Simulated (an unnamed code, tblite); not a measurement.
Removing and adding an electron: V(en)(acac)2 (C₁₂H₂₂N₂O₄V). The state is a quartet with charge 0. Geometry: PBE-D4/def2-SVP. The unnamed code, gas phase; energy differences of separate SCF runs; the oxidised species is a triplet (the quintet lies 2.59 eV higher at PBE0-D4/def2-TZVP); the reduced species is a triplet (the quintet lies 0.10 eV higher at PBE0-D4/def2-TZVP).

Cartesian coordinates in Å:
```
V 0.071 -0.042 -0.064
N 2.112 -0.874 0.046
C 2.356 -1.621 -1.200
C 1.804 -0.825 -2.385
N 0.364 -0.584 -2.183
H 2.785 -0.105 0.176
H 2.170 -1.483 0.872
H 3.431 -1.859 -1.373
H 1.808 -2.582 -1.116
H 2.297 0.169 -2.422
H 2.038 -1.353 -3.338
H -0.201 -1.416 -2.402
H 0.023 0.189 -2.768
O 0.144 0.368 1.875
C 0.701 1.402 2.410
C 0.640 1.459 3.921
C 1.338 2.448 1.694
C 1.419 2.559 0.285
C 2.081 3.768 -0.340
O 0.936 1.694 -0.547
H 1.231 2.293 4.345
H -0.416 1.569 4.249
H 0.999 0.498 4.347
H 1.777 3.263 2.287
H 2.583 4.416 0.404
H 1.321 4.375 -0.880
H 2.824 3.446 -1.102
O -0.545 -1.924 0.207
C -1.741 -2.370 -0.007
C -1.934 -3.854 0.220
C -2.838 -1.566 -0.401
C -2.811 -0.162 -0.594
C -4.087 0.568 -0.953
O -1.763 0.584 -0.485
H -2.936 -4.208 -0.090
H -1.158 -4.429 -0.329
H -1.795 -4.090 1.298
H -3.805 -2.071 -0.535
H -4.935 -0.115 -1.148
H -3.917 1.207 -1.845
H -4.368 1.257 -0.127
```

The xTB rows come from tblite. Correlated methods freeze 23 core orbitals; core or outer-core shells of V are correlated, in sets that lack core-valence functions. Single mean-field runs in def2-TZVP are fitted with def2-universal-jkfit.

**Question.** Estimate orbital energies and vertical ionisation energies and electron affinities at: GFN1-xTB; GFN2-xTB; PBE-D4/def2-TZVP; r2SCAN-D4/def2-TZVP; PBE0-D4/def2-TZVP; ωB97X-V/def2-TZVP; B2PLYP/def2-TZVP; PBE-QIDH/def2-TZVP.

**Answer.** 
| level | −HOMO (eV) | vertical IE (eV) | −LUMO (eV) | vertical EA (eV) | HOMO–LUMO gap (eV) | IE − EA (eV) | remarks |
| --- | --- | --- | --- | --- | --- | --- | --- |
| GFN1-xTB | – | 10.62 | – | 6.19 | – | 4.43 | – |
| GFN2-xTB | – | 9.52 | – | 5.13 | – | 4.39 | – |
| PBE-D4/def2-TZVP | 2.28 | 4.75 | 1.77 | -0.04 | 0.51 | 4.79 | HOMO above zero (-1 triplet), spin-contaminated (⟨S²⟩ 2.24) (-1 triplet) |
| r2SCAN-D4/def2-TZVP | 2.56 | 4.81 | 1.46 | – | 1.11 | – | – |
| PBE0-D4/def2-TZVP | 3.62 | 4.74 | 0.78 | – | 2.84 | – | – |
| ωB97X-V/def2-TZVP | 5.55 | 4.55 | -1.27 | – | 6.82 | – | – |
| B2PLYP/def2-TZVP | – | 4.56 | – | – | – | – | – |
| PBE-QIDH/def2-TZVP | – | 4.68 | – | – | – | – | – |

Relaxing the oxidised species (PBE-D4/def2-SVP) changes its energy by -0.31 eV at PBE-D4/def2-TZVP, so the adiabatic ionisation energy to this nearest minimum is 4.43 eV. At PBE0-D4/def2-TZVP it is 4.40 eV.  Run but left out: r2SCAN-D4/def2-TZVP, PBE0-D4/def2-TZVP (charge -1 triplet: ⟨S²⟩ 2.48 to 2.79, where a pure state has 2.00).   A HOMO above zero means that the electron is unbound at that level or that self-interaction error raises the level; the energy of removing that electron tells which. HOMO and LUMO are the levels of the spin that leaves or enters (xTB has no such levels and no spin-polarisation term). Other spin states of the ions may lie lower, which would lower the ionisation energy or raise the affinity. Raw xTB energy differences between charge states are shifted by several eV; the methods need an empirical correction for them. Sets without diffuse functions give affinities that are too small. A negative affinity means that the extra electron isn't bound; its size then hangs on the basis.

Time and hardware: 20 timed runs behind this (inputs of 41 atoms), on AMD EPYC 7R13, plus one NVIDIA H100 GPU for 14 of the runs. Of these: PBE-D4/def2-TZVP single point in the unnamed code (4 runs), 12 to 18 s each on one NVIDIA H100 GPU, with 2 threads; r2SCAN-D4/def2-TZVP single point in the unnamed code (2 runs), 18 to 19 s each on one NVIDIA H100 GPU, with 2 threads; PBE0-D4/def2-TZVP single point in the unnamed code (2 runs), 19 to 21 s each on one NVIDIA H100 GPU, with 2 threads; wB97X-V/def2-TZVP single point in the unnamed code (2 runs), 24 to 25 s each on one NVIDIA H100 GPU, with 2 threads. Each time covers all that its run computed. The hosts and some GPUs were shared with other jobs. The unnamed code was a development build.
